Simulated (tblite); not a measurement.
C₇H₇O (doublet state).
Cartesian coordinates in Å at the GFN2-xTB level; atoms count from 1:
```xyz
15
C7H7O angstrom
C      3.0730   -0.3845   -0.0919
C      2.0768    0.4028   -0.3578
C      0.6529    0.1414   -0.1200
C      0.0460   -0.9323    0.4072
C     -1.4375   -0.7890    0.4715
C     -1.7124    0.5950   -0.1209
C     -0.3513    1.1630   -0.4857
O     -0.1372    2.2419   -0.9794
H      3.2570   -1.3485    0.3213
H      2.2386    1.3801   -0.8067
H      0.5363   -1.8229    0.7610
H     -1.9254   -1.5858   -0.0946
H     -1.7849   -0.8721    1.5039
H     -2.3340    0.5540   -1.0155
H     -2.2024    1.2650    0.5856
```

Method: GFN2-xTB as coded in tblite; computed harmonic values from a numerical Hessian at the method's own geometry, unscaled. This tight-binding method is rough: wavenumbers can miss measured ones by several per cent, in bad cases by 10 to 20. One conformer, not necessarily the lowest. Open shells enter through the occupations alone, without spin polarisation, and single modes of such species can be off by tens of per cent.

Harmonic wavenumbers (cm⁻¹): 66.2, 94.9, 171.0, 204.6, 314.3, 336.1, 518.7, 536.4, 573.3, 631.8, 667.7, 737.6, 780.6, 822.0, 834.5, 923.8, 966.3, 981.8, 1022.4, 1090.7, 1100.0, 1162.3, 1170.3, 1187.8, 1240.7, 1274.9, 1286.3, 1426.2, 1457.4, 1624.2, 1682.6, 1769.3, 2950.8, 2975.7, 2978.4, 2994.5, 3009.2, 3119.3, 3191.5.

A = 3450, B = 1896, C = 1242 MHz; mass 107.050 u (most abundant isotopes); point group Cs, symmetry number 1; spin multiplicity 2.

Task: Zero-point energy?

Result: Half the sum of the wavenumbers: 24938 cm⁻¹ = 71.30 kcal/mol.

Task: What is S at 298.15 K and 1 bar for an ideal gas of classical rigid rotors and harmonic oscillators?

Result: Translation 39.95, rotation 28.07, vibration 19.02, spin (R ln 2) 1.38: S = 88.4 cal/(mol K).

Task: And Cp and H(298.15 K) − H(0)?

Result: Cp = 30.48 cal/(mol K), of which vibrations give 22.53 (their classical limit is 39 R = 77.5); H(298.15 K) − H(0) = 5.50 kcal/mol without the zero-point energy, 3.13 from vibrations.

Task: What must be added to the electronic energy to get the Gibbs energy at 298.15 K and 1 bar?

Result: ZPE + [H(298.15 K) − H(0)] − T·S = 71.30 + 5.50 − 26.36 = 50.44 kcal/mol.

Task: Blend soft modes into free rotors: weight 1/[1 + (100 cm⁻¹/ν̃)⁴] for the oscillator and the rest for a rotor with moment μB/(μ + B), μ = h/(8π²ν), B = 10⁻⁴⁴ kg m². What vibrational entropy results?

Result: 17.83 cal/(mol K) in place of 19.02, which changes −T·S at 298.15 K by +0.36 kcal/mol.

Task: Which modes carry the vibrational entropy at 298.15 K?

Result: 66.2 cm⁻¹: 4.26; 94.9 cm⁻¹: 3.56; 171.0 cm⁻¹: 2.42; 204.6 cm⁻¹: 2.09; 314.3 cm⁻¹: 1.34; 336.1 cm⁻¹: 1.23 cal/(mol K); the other 33 give 4.11 together.

Task: How do the functions run with temperature in this model?

Result: 
| T (K) | S (cal/(mol K)) | Cp (cal/(mol K)) | H − H(0) (kcal/mol) | G − H(0) (kcal/mol) | ln q(vib) |
| --- | --- | --- | --- | --- | --- |
| 50 | 56.8 | 11.1 | 0.45 | -2.39 | 0.24 |
| 100 | 65.7 | 14.8 | 1.10 | -5.46 | 0.95 |
| 373.15 | 95.9 | 36.8 | 8.03 | -27.77 | 5.64 |
| 500 | 108.0 | 45.8 | 13.29 | -40.72 | 7.99 |
| 750 | 129.1 | 57.9 | 26.38 | -70.43 | 12.65 |
| 1000 | 146.9 | 65.6 | 41.89 | -104.99 | 17.07 |

q(vib) and H(0) count from the zero-point level.

Hindered rotation and anharmonicity are outside this model. Other conformers, if any are populated, would add a mixing term that is left out.

Hardware: Arm Neoverse V1, one thread, no GPU, on a shared host. Cost: 0.41 s. The figure is for the frequency step alone.
